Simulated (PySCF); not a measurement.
This PySCF input asks for the NMR shieldings of SMILES C1[Si@@H](B)[C@@H]1CF, C3H8BFSi; the geometry comes from GFN2-xTB.

```python
import basis_set_exchange as bse
import numpy as np
from pyscf import gto, dft
from pyscf.prop import nmr

atoms = """
B     2.664555    0.021565   -0.375525
Si    0.881805   -0.639781   -0.401062
C    -0.527244    0.433336   -1.147573
C    -0.524736    0.457684    0.349193
C    -1.667037   -0.195088    1.062571
F    -1.291950   -0.603790    2.327525
H     2.896642    1.169203   -0.386994
H     3.576150   -0.712256   -0.351592
H     0.381194   -2.020259   -0.395046
H    -1.363668   -0.066112   -1.613721
H    -0.280875    1.361753   -1.640211
H    -0.226076    1.393351    0.805462
H    -2.008273   -1.091868    0.536372
H    -2.511166    0.491790    1.208437
"""
names = dict.fromkeys(["B", "Si", "C", "F", "H"], "pcSseg-1")
basis = {el: gto.basis.parse(bse.get_basis(n, elements=[el], fmt="nwchem")) for el, n in names.items()}
mol = gto.M(atom=atoms, basis=basis, charge=0, verbose=0)
mf = dft.RKS(mol, xc="PBE0")
mf.grids.level = 2
mf.grids.alignment = dft.numint.BLKSIZE   # the property module wants whole blocks of grid points
mf.conv_tol = 1e-9
mf.kernel()

calc = nmr.RKS(mf)   # GIAO
C = mf.mo_coeff
Co = C[:, mf.mo_occ > 0]
resp = mf.gen_response(singlet=True, hermi=2)
def vind(x):   # induced exchange potential for any number of trial vectors
    d = np.einsum("pi,xij,qj->xpq", C, 2 * x.reshape(-1, C.shape[1], Co.shape[1]), Co, optimize=True)
    return np.einsum("xpq,pi,qj->xij", resp(d - d.transpose(0, 2, 1)), C, Co, optimize=True).ravel()
mo1, _ = nmr.rhf.solve_mo1(calc, with_cphf=vind)
sigma = calc.kernel(mo1)
for i, s in enumerate(sigma):   # ppm
    print("%2d %-2s %9.2f" % (i, mol.atom_pure_symbol(i), np.trace(s) / 3))
```

**Question.** Give the expected output.

**Answer.** 
```
 0 B      -8.50
 1 Si    495.72
 2 C     168.88
 3 C     150.32
 4 C      95.98
 5 F     394.85
 6 H      21.73
 7 H      21.87
 8 H      29.17
 9 H      30.60
10 H      30.00
11 H      29.09
12 H      27.71
13 H      26.06
```

These numbers come from an equivalent density-fitted implementation of the same equations, which agrees with the script to about 0.01 ppm for H and up to a few tenths of a ppm for heavy atoms, so last digits may differ.

Size and cost of the density-fitted run: 149 basis functions, 17 s wall time on 1 thread of an Arm Neoverse V2, shared host; peak memory 0.7 GiB.
